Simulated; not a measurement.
A set of 12 reactions (redistribution), with CCSD(T)/CBS values in kJ/mol:

```
                                                                                                    reaction      ΔE
                           `C[Si](N)(F)Cl` + `[BH2][SnH]([OH])[OH]` → `B[Si](C)(N)F` + `[OH][SnH]([OH])[Cl]`    29.7
`[OH][W]([OH])([OH])([OH])([Cl])[Cl]` + `N[SiH](F)Cl` → `[OH][W]([OH])([OH])([Cl])([Cl])[Cl]` + `N[SiH](O)F`    -8.8
                                `[CH3][AlH][BH]O` + `CO[SiH2][SiH3]` → `OBO[SiH2][SiH3]` + `[CH3][AlH][CH3]`  -283.5
         `[OH][Ga]([SH])[Cl]` + `[OH][Al]([OH])[O][SiH3]` → `[OH][Ga]([SH])[O][SiH3]` + `[OH][Al]([OH])[Cl]`    41.8
                                               `O[BH][GeH2][CH2]O` + `N[SiH3]` → `O[BH][GeH3]` + `OCN[SiH3]`    12.8
                               `F[SiH](Cl)[NH][GeH3]` + `B[CH2][GeH3]` → `BC[SiH](F)Cl` + `[GeH3][NH][GeH3]`    63.8
                                     `CC[SiH](O)P` + `[OH][AlH][SiH2]O` → `[OH][AlH][SiH2]P` + `CC[SiH](O)O`   -52.9
                                               `S[SiH2]BCl` + `O[CH2][SnH3]` → `ClB[CH2][SnH3]` + `O[SiH2]S`  -274.9
                              `CC[Se]C=N` + `C=[CH][Al]([F])[SiH3]` → `C=C[Se]C=N` + `C[CH2][Al]([F])[SiH3]`    26.5
                                       `C[SiH2]CBr` + `BO[SiH](O)[SiH3]` → `B[SiH2]CBr` + `CO[SiH](O)[SiH3]`   263.1
              `O[Si@H](Cl)C[Si@@H](O)F` + `O[SiH](O)[SiH2]Cl` → `O[SiH](F)[SiH2]Cl` + `O[SiH](O)C[SiH](O)Cl`   -16.3
                                                 `B[SiH2]O[SiH2]F` + `OBC#CO` → `O[SiH2]O[SiH2]F` + `BC#CBO`  -287.0
```

Isolated molecules relaxed with PBE0-D4/def2-TZVP; ΔE leaves out vibrations. CCSD(T)/CBS is the MP2 limit (def2-TZVPP, def2-QZVPP) plus CCSD(T) − MP2 in def2-TZVPP, frozen cores. This one scheme is used for every species. DFT in def2-TZVPP. B3LYP here is the variant with VWN-RPA as its local correlation; programs differ in this. Elements past krypton have def2 core potentials. For Br, Ga, Ge, Se, Sn, W outer-core shells are correlated without core-valence functions, which leaves a few kJ/mol of doubt a bond. Scalar relativity is left out up to krypton. One conformer a species, not always the lowest.

Problem. Give the mean, mean absolute and largest difference (level minus CCSD(T)/CBS, kJ/mol) for: r2SCAN-D4, PBE0-D4, B3LYP-D4, ωB97M-V, B2PLYP, PBE, PBE0, B3LYP, HF/def2-TZVPP, HF/def2-QZVPP, MP2/def2-QZVPP, HF/CBS(def2), MP2/CBS(def2), CCSD/CBS(def2). (Estimate.)

Solution. The program gave:
```
         level  mean  mean absolute  largest
     r2SCAN-D4  -0.9            3.6      8.1
       PBE0-D4   1.6            6.5     24.0
      B3LYP-D4   0.4            4.3     11.8
       ωB97M-V   0.4            3.2      6.5
        B2PLYP  -0.8            2.1     -3.9
           PBE   2.7            9.8     28.4
          PBE0   1.7            7.1     22.9
         B3LYP   0.6            5.0     13.0
 HF/def2-TZVPP  -0.9            6.4    -13.3
 HF/def2-QZVPP  -1.3            6.6    -13.6
MP2/def2-QZVPP  -2.5            5.9    -17.4
  HF/CBS(def2)  -1.4            6.6     13.7
 MP2/CBS(def2)  -2.4            6.2    -18.0
CCSD/CBS(def2)   0.3            1.1      3.1
```

The largest T1 diagnostic in the set is 0.022, for `[OH][W]([OH])([OH])([Cl])([Cl])[Cl]` (customary mark 0.02).

CCSD(T)/CBS is a level of theory with its own doubt, and the functionals carry their triple-zeta basis error, so these figures describe this set and don't rank the functionals.

Wall times of runs on species here (6 to 14 atoms): PBE0-D4/def2-TZVPP single point (48 runs), 0.6 to 13 s each on 2 to 4 threads, plus one NVIDIA H100 GPU for 3 of the runs; r2SCAN-D4/def2-TZVPP single point (48 runs), 1.2 to 15 s each on 2 to 4 threads, plus one NVIDIA H100 GPU for 3 of the runs; wB97M-V/def2-TZVPP single point (48 runs), 2.3 to 34 s each on 2 to 4 threads, plus one NVIDIA H100 GPU for 3 of the runs; CCSD(T)/def2-QZVPP single point (5 runs), 8.5 to 49 s each on 2 to 4 threads, plus one NVIDIA H100 GPU for 4 of the runs; PBE0-D4/def2-TZVP relaxation (48 runs), 4 s to 4.4 min each on 2 to 4 threads, plus one NVIDIA H100 GPU for 6 of the runs; PBE0-D4/def2-TZVP vibrational analysis (30 runs), 15 s to 4.1 min each on 2 to 4 threads, plus one NVIDIA H100 GPU for 2 of the runs. They ran on various AMD EPYC, Arm Neoverse and Intel Xeon processors (where recorded). Some hosts and some GPUs were shared, and the program was a development build.
